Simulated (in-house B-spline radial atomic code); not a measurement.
Whole-atom quantities along the 24-electron series, configuration [Ar] 3d6. Breit and QED terms are first order and not part of the total energy; the density at the nucleus is averaged over the nuclear charge. Computed with an all-electron radial atomic-structure program (B-spline basis): Dirac-Hartree-Fock, average of the configuration, finite nuclei.

```csv
ion,Z,E/Z² (Eh),Σ<r²> (bohr²),n(0)/Z³ (bohr⁻³),Lamb diamagnetic shielding (ppm),repulsion over attraction,Breit energy (eV),self-energy (eV),vacuum polarisation (eV),Dirac less non-relativistic energy (Eh)
Np69+,93,-2.7608,0.32802,7.2938,10849.4,0.047454,919.27,955.06,-229.9,-2416.72
Pu70+,94,-2.7721,0.31899,7.553,11046.3,0.046799,954.42,1000.66,-244.48,-2542.07
Am71+,95,-2.7836,0.31027,7.9373,11248.5,0.046148,990.74,1048.38,-260.33,-2673.8
Cm72+,96,-2.7953,0.30186,8.4353,11456.2,0.0455,1028.27,1098.29,-277.55,-2812.11
Bk73+,97,-2.8072,0.29375,8.887,11667.8,0.044863,1066.93,1150.42,-295.65,-2956.11
Cf74+,98,?,?,?,?,?,?,?,?,?
Es75+,99,-2.8315,0.27834,9.8441,12105.9,0.043612,1147.9,1261.75,-335.46,-3263.57
Fm76+,100,?,?,?,?,?,?,?,?,?
Md77+,101,-2.8566,0.26395,10.921,12565.9,0.042386,1234.08,1383.47,-380.8,-3599.16
No78+,102,-2.8695,0.2571,11.533,12805.1,0.041782,1279.27,1448.68,-405.92,-3778.48
Lr79+,103,-2.8826,0.25048,12.125,13050,0.041185,1325.85,1517.02,-432.49,-3965.34
Rf80+,104,?,?,?,?,?,?,?,?,?
Db81+,105,-2.9097,0.23787,13.563,13562.1,0.040001,1423.75,1664.29,-491.96,-4365.69
```

Problem. Fill in the row of Cf74+.

Solution. E/Z² (Eh): -2.8192; Σ<r²> (bohr²): 0.28591; n(0)/Z³ (bohr⁻³): 9.3395; Lamb diamagnetic shielding (ppm): 11884.1; repulsion over attraction: 0.044235; Breit energy (eV): 1106.77; self-energy (eV): 1204.86; vacuum polarisation (eV): -314.86; Dirac less non-relativistic energy (Eh): -3106.39.

Problem. Fill in the row of Fm76+.

Solution. E/Z² (Eh): -2.8439; Σ<r²> (bohr²): 0.27102; n(0)/Z³ (bohr⁻³): 10.349; Lamb diamagnetic shielding (ppm): 12332.8; repulsion over attraction: 0.042997; Breit energy (eV): 1190.3; self-energy (eV): 1321.22; vacuum polarisation (eV): -357.31; Dirac less non-relativistic energy (Eh): -3427.56.

Problem. Fill in the row of Rf80+.

Solution. E/Z² (Eh): -2.896; Σ<r²> (bohr²): 0.24407; n(0)/Z³ (bohr⁻³): 12.819; Lamb diamagnetic shielding (ppm): 13302.4; repulsion over attraction: 0.040591; Breit energy (eV): 1374.01; self-energy (eV): 1588.8; vacuum polarisation (eV): -461.21; Dirac less non-relativistic energy (Eh): -4161.11.

Problem. With what power of Z does the column «Σ<r²> (bohr²)» change over this range?

Solution. A fit of the logarithm of its size against log Z from Z = 93 to 105 has slope -2.65. Unscreened non-relativistic hydrogenic orbitals would give -2.

Time and hardware: 26 timed runs behind this needed 0.03 to 0.88 s of wall time each (median 0.29 s), on one thread (processor not recorded).
